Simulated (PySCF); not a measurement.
**Effect of structural changes**

Method used: quadratic response CAM-B3LYP/aug-cc-pVDZ first hyperpolarisability, Taylor convention, gas phase in PySCF. Geometry: PBE0-D3(BJ)/def2-SVP.

Each molecule in one low-energy conformer.

Q: How does the norm of the vector part βᵢ = ⅓ Σⱼ (βᵢⱼⱼ + βⱼᵢⱼ + βⱼⱼᵢ) of the static first hyperpolarisability change along this series?
- COC([SiH3])=C=C[SiH3] (H replaced by OCH3)
- CB(C)C([SiH3])=C=C[SiH3] (H replaced by B(CH3)2)
- FC(F)(F)C([SiH3])=C=C[SiH3] (H replaced by CF3)

A: 
```tsv
molecule	static β vector norm (au)	static β HRS (au)	S1 (eV)
COC([SiH3])=C=C[SiH3]	283	114	4.23
CB(C)C([SiH3])=C=C[SiH3]	100	77	4.55
FC(F)(F)C([SiH3])=C=C[SiH3]	303	115	5.53
```
The norm of the vector part βᵢ = ⅓ Σⱼ (βᵢⱼⱼ + βⱼᵢⱼ + βⱼⱼᵢ) of the static first hyperpolarisability is lowest for CB(C)C([SiH3])=C=C[SiH3] and highest for FC(F)(F)C([SiH3])=C=C[SiH3].

Timing: 3 timed runs behind this (inputs of 16 to 21 atoms) needed 71 s to 2.2 min of wall time each, on one thread of Arm Neoverse V1. The hosts were shared with other jobs.
